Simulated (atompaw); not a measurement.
## Building the PAW (atompaw) potential for Pr (Z = 59) (PBEsol, scalar-relativistic).

The input file (atompaw 4.2.0.5):

```
Pr 59
GGA-PBESOL scalarrelativistic loggrid 2001 logderivrange -4 5 226
6 6 5 4 0 0
6 0 1
6 1 0
5 2 0
4 3 3
0 0 0
c
c
c
c
c
v
c
c
c
v
v
c
c
v
v
3
3.00 2.85 2.60 2.05
y
3.25
n
n
y
4.7
n
y
2
n
custom polynom gramschmidtortho besselshape
4 0 troulliermartins
3.00
3.00
2.45
3.00
3.00
3.00
1.20
1.20
PWSCFOUT
UPFDX 0.0125d0 UPFXMIN -7.d0 UPFZMESH 59.d0
END
```

Command:

```bash
atompaw < Pr.input > Pr.log
```

The program printed (summary file):

```
Completed calculations for Pr (AE)

 Exchange-correlation type: GGA, Perdew-Burke-Ernzerhof modified (PBEsol)

 Radial integration grid is logarithmic
 r0 =   1.1407368E-04 h =   6.7303470E-03   n =      2001 rmax =   8.0000000E+01

 Scalar relativistic calculation

 AEatom converged in  40 iterations
   nz     =  59.00
   delta  =       1.099292874735E-16

 All Electron Orbital energies:
  n  l      occupancy      energy
  1  0      2.0000000E+00 -3.0725828E+03
  2  0      2.0000000E+00 -4.9468130E+02
  3  0      2.0000000E+00 -1.0703798E+02
  4  0      2.0000000E+00 -2.1600211E+01
  5  0      2.0000000E+00 -3.3020500E+00
  6  0      1.0000000E+00 -5.9407558E-01
  2  1      6.0000000E+00 -4.4272296E+02
  3  1      6.0000000E+00 -9.0584062E+01
  4  1      6.0000000E+00 -1.6224639E+01
  5  1      6.0000000E+00 -2.0095584E+00
  6  1      0.0000000E+00 -3.8006893E-01
  3  2      1.0000000E+01 -6.7475034E+01
  4  2      1.0000000E+01 -8.5399153E+00
  5  2      0.0000000E+00 -5.4064135E-01
  4  3      3.0000000E+00 -5.2016612E-01

 Total energy
   Total                    :   -18467.36661304231166

 ---
 Completed calculations for Pr (SC)

 Exchange-correlation type: GGA, Perdew-Burke-Ernzerhof modified (PBEsol)

 Radial integration grid is logarithmic
 r0 =   1.1407368E-04 h =   6.7303470E-03   n =      2001 rmax =   8.0000000E+01

 Scalar relativistic calculation

 SCatom converged in   2 iterations
   nz     =  59.00
   delta  =       5.775431515199E-17

 Valence Electron Orbital energies:
  n  l      occupancy      energy
   6  0      1.0000000E+00 -5.9407558E-01
   5  1      6.0000000E+00 -2.0095584E+00
   6  1      0.0000000E+00 -3.8006893E-01
   5  2      0.0000000E+00 -5.4064135E-01
   4  3      3.0000000E+00 -5.2016612E-01

 Total energy
   Total                    :   -18467.36661304158406
   Valence                  :     -473.02778658400007

 PAW parameters:
       lmax =            3
         rc =    3.0171456802732606
        irc =         1514
   rc_shape =    2.8589841735363035
    rc_vloc =    2.6018886280321869
    rc_core =    2.0557973649979422
   Vloc: Norm-conserving Troullier-Martins with l= 4;e=   0.0000E+00
   Projector type: polynomial pseudization + Gram-Schmidt ortho.
   Bessel compensation charge shape zeroed at   2.8590E+00

 Number of basis functions     8
 No.   n  nodes  l      Energy         Cp coeff         Occ
  1    6    5    0   -0.5940756E+00  0.1000000E+01  0.1000000E+01
  2  999    6    0    0.3250000E+01  0.1004265E+01  0.0000000E+00
  3    5    3    1   -0.2009558E+01  0.1000000E+01  0.6000000E+01
  4    6    4    1   -0.3800689E+00  0.7228946E+00  0.0000000E+00
  5    5    2    2   -0.5406413E+00  0.1000000E+01  0.0000000E+00
  6  999    3    2    0.4700000E+01  0.1929481E+01  0.0000000E+00
  7    4    0    3   -0.5201661E+00  0.1000000E+01  0.3000000E+01
  8  999    1    3    0.2000000E+01 -0.1512356E-01  0.0000000E+00

 Eigenvalues of overlap operator (in the basis of projectors):
    1        2.35646927E-02
    2        1.87663864E-01
    3        7.80283039E-01
    4        3.86991520E+00
    5        8.45387698E+00
    6        2.83481401E+01
    7        4.15315006E+02
    8        5.09923946E+02

 Orbital leakage outside PAW augmentation regions
   orb  is_core?  %out_of_sphere
   1 0    T           0.00
   2 0    T          -0.00
   3 0    T          -0.00
   4 0    T           0.00
   5 0    T           0.87
   6 0    F          79.59
   2 1    T           0.00
   3 1    T           0.00
   4 1    T           0.00
   5 1    F           3.90
   6 1    F          92.23
   3 2    T           0.00
   4 2    T           0.00
   5 2    F          38.91
   4 3    F           2.94

 Summary of PAW energies
   Total valence energy     :   -473.02778583968825
   Smooth energy            :     24.13076046264739
   One center               :   -497.15854630233565
   Smooth kinetic           :     37.33259474731953
   Vloc energy              :     -9.32276585712282
   Smooth exch-corr         :    -10.41188970461558
   One-center xc            :   -413.92064497614155
```

Note: ghost state, extra bound levels that the all-electron valence spectrum of the same l lacks: s at -77.4 eV. A true bound ghost makes a file unfit for plane-wave use.

The run took about 29 s on one core of a shared server CPU.
